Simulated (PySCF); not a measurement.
Here is a job for PySCF.
```python
from pyscf import gto, scf, dft, solvent

mol = gto.M(
    atom='''
Si    2.27147817   -0.40342840    0.07866731
Si   -0.01752424    0.00311241   -0.00060691
Cl   -0.96462380   -1.15341406   -1.38032149
Cl   -0.44768586    1.93285243   -0.47938434
Cl   -0.93360118   -0.36279027    1.77846072
H     2.53123583   -1.80128009    0.42598990
H     2.90825981    0.44966025    1.08308020
H     2.88563374   -0.12697400   -1.22074881
''',
    basis='6-31g',
    verbose=4,
)

mf = dft.RKS(mol)
mf.xc = 'm062x'
mf = mf.PCM()
mf.with_solvent.method = 'COSMO'
mf.with_solvent.eps = 2.3741
mf.kernel()
mf.analyze()
```

**Question.** What does this run give for the HOMO energy, nuclear repulsion energy, dipole moment, total energy, number of basis functions, HOMO-LUMO gap?

**Answer.** 
```
Property                          Result
-------------------------  -------------
HOMO energy                    -10.09 eV
nuclear repulsion energy     517.3460 Eh
dipole moment                     3.63 D
total energy               -1961.1848 Eh
number of basis functions             71
HOMO-LUMO gap                   10.00 eV
```
